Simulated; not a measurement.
Two structures of C3H10Ga, doublet, reached by relaxing down either side of one saddle point (PBE0-D4/def2-TZVP). Energies are electronic, without zero-point energy. Computed with an electronic-structure code (basis: def2-TZVPP and def2-QZVPP); correlated methods freeze the cores; orbitals are unrestricted. Filled d shells of the heavier atoms are correlated. The def2 sets are not built for correlating such inner shells, so the correlated values are less sure here. Extrapolation: Hartree–Fock as exp(−7.88 √X), correlation as X^−2.97. First:

```xyz
14
angstrom
H 1.8904 -1.5715 -0.7414
C 1.5378 -1.1719 0.2115
Ga -0.3832 -0.6905 0.1587
C -1.1164 0.5940 1.4769
C -0.1592 0.9963 -1.7222
H -1.3816 -1.5844 -0.6874
H 1.6869 -1.9515 0.9663
H 2.1646 -0.3226 0.4919
H -2.0439 1.0557 1.1327
H -1.3447 0.0580 2.4045
H -0.4001 1.3811 1.7228
H -1.2117 1.2418 -1.7705
H 0.2486 0.2993 -2.4421
H 0.5124 1.6662 -1.2018
```

Second:

```json
{"atom": "H1", "x (Å)": "-0.6695", "y (Å)": "-2.3442", "z (Å)": "-0.5904"}
{"atom": "C2", "x (Å)": "1.9145", "y (Å)": "-0.7018", "z (Å)": "0.4895"}
{"atom": "Ga3", "x (Å)": "0.2692", "y (Å)": "0.2817", "z (Å)": "0.1354"}
{"atom": "C4", "x (Å)": "-1.0002", "y (Å)": "0.5565", "z (Å)": "1.6198"}
{"atom": "C5", "x (Å)": "-0.0361", "y (Å)": "1.0020", "z (Å)": "-1.6744"}
{"atom": "H6", "x (Å)": "-1.3088", "y (Å)": "-2.0471", "z (Å)": "-0.8410"}
{"atom": "H7", "x (Å)": "2.1829", "y (Å)": "-1.0937", "z (Å)": "1.4688"}
{"atom": "H8", "x (Å)": "2.6653", "y (Å)": "-0.9126", "z (Å)": "-0.2697"}
{"atom": "H9", "x (Å)": "-1.7188", "y (Å)": "1.3500", "z (Å)": "1.4076"}
{"atom": "H10", "x (Å)": "-1.5631", "y (Å)": "-0.3649", "z (Å)": "1.7980"}
{"atom": "H11", "x (Å)": "-0.4764", "y (Å)": "0.7965", "z (Å)": "2.5480"}
{"atom": "H12", "x (Å)": "-1.0987", "y (Å)": "1.1366", "z (Å)": "-1.8857"}
{"atom": "H13", "x (Å)": "0.3977", "y (Å)": "0.3582", "z (Å)": "-2.4424"}
{"atom": "H14", "x (Å)": "0.4419", "y (Å)": "1.9828", "z (Å)": "-1.7634"}
```

Problem. Which bonds change from the first to the second?

Solution. C₂H₇Ga ([CH3][GaH][CH3]) + CH₃ → C₃H₈Ga ([CH2][Ga]([CH3])[CH3]) + H₂; bonds formed: H1–H6, Ga3–C5; bonds broken: H1–C2, Ga3–H6.

Problem. Give the saddle point's structure and its height above each. (Judge from chemistry; the value comes from the calculation.)

Solution. Computed: 84.9 kJ/mol above the first and 60.6 kJ/mol above the second (CCSD(T) at an estimated basis limit (MP2 extrapolated from triple and quadruple zeta, plus CCSD(T) − MP2 in triple zeta)).
```
14
angstrom
H 0.4234 -2.2507 -0.2499
C 1.1952 -1.2409 0.1642
Ga 0.0169 0.3286 0.0611
C -1.0776 0.7711 1.6391
C -0.0537 1.3245 -1.6380
H 0.0133 -3.0587 -0.5156
H 1.4858 -1.6159 1.1461
H 2.0167 -1.3279 -0.5477
H -1.7230 1.6349 1.4744
H -1.7052 -0.0831 1.9097
H -0.4369 0.9774 2.5011
H -0.8262 2.0947 -1.6417
H -0.2385 0.6407 -2.4712
H 0.9099 1.8053 -1.8316
```

No T1 diagnostic of these runs exceeds 0.014. ⟨S²⟩ of the unrestricted Hartree–Fock references: 0.76 to 0.79 (a pure state has 0.75). The end structure is not quite a true minimum (one mode of 33i cm⁻¹).

Labels in which every atom is bracketed show which atoms are joined, not bond orders.

For scale, one of the runs: CCSD(T)/def2-TZVPP, 281 basis functions, launched by `dft run in.yaml --threads 4 --pin off --events-out ev --progress --plain --max-ram 46080MiB --backend cuda --devices 0, --max-vram 37GiB`. Time: 12 s of wall clock on 4 CPU threads of an AMD EPYC 7R13 and a share of one NVIDIA H100; the host was shared. Peak host memory: 0.85 GiB.
